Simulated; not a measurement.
Isolated molecules relaxed with PBE0-D4/def2-TZVP; ΔE leaves out vibrations. CBS: MP2 limit from def2 TZ/QZ plus the TZ coupled-cluster correction, frozen cores. Functionals use def2-TZVPP. B3LYP here is the variant with VWN-RPA as its local correlation; programs differ in this. One conformer a species, not always the lowest.

`[NH2][Al]([F])[SH]` + `NCSP` → `[NH2][Al]([F])[PH2]` + `NCSS`  (formal exchange of groups at the Al–S bond)

```csv
level,ΔE (kJ/mol),difference from CCSD(T)/CBS
PBE-D4,85.3,-12.5
BLYP-D4,88.9,-8.9
PBE0-D4,92.1,-5.7
r2SCAN0-D4,99.2,1.4
BHLYP-D4,101.4,3.6
B2PLYP,97.6,-0.2
revPBE,84.7,-13.1
BLYP,87.5,-10.3
r2SCAN,96.0,-1.8
B3LYP,93.1,-4.7
r2SCAN0,99.1,1.3
HF/def2-TZVPP,109.5,11.7
SCS-MP2/def2-TZVPP,103.6,5.8
CCSD/def2-TZVPP,100.5,2.7
HF/def2-QZVPP,109.2,11.4
MP2/CBS(def2),103.5,5.7
CCSD(T)/CBS,97.8,0
```

Largest T1 diagnostic among the species: 0.013.

From BLYP to BHLYP (50 % exact exchange), in def2-TZVPP and without D4, ΔE moves by +13.2 kJ/mol. In def2-TZVPP, CCSD(T) changes the Hartree–Fock value by −10.8 kJ/mol (the triples alone add −1.8 kJ/mol) and MP2 changes it by −5.1 kJ/mol. At CCSD(T), def2-SVP lies +7.1 kJ/mol from the extrapolated value and def2-TZVPP +0.9 kJ/mol.

CCSD(T)/CBS has its own doubt, a few kJ/mol and more with outer-core shells, so smaller differences from it don't rank the levels.

Wall-clock times of runs on species here (7 to 10 atoms): BLYP-D4/def2-TZVPP single point (4 runs), 1.7 to 3.1 s each; PBE0-D4/def2-TZVP vibrational analysis (4 runs), 74 s to 3.3 min each. They ran on 2 threads of various Arm Neoverse and Intel Xeon processors (where recorded). Some hosts were shared with other jobs. The program was a development build.
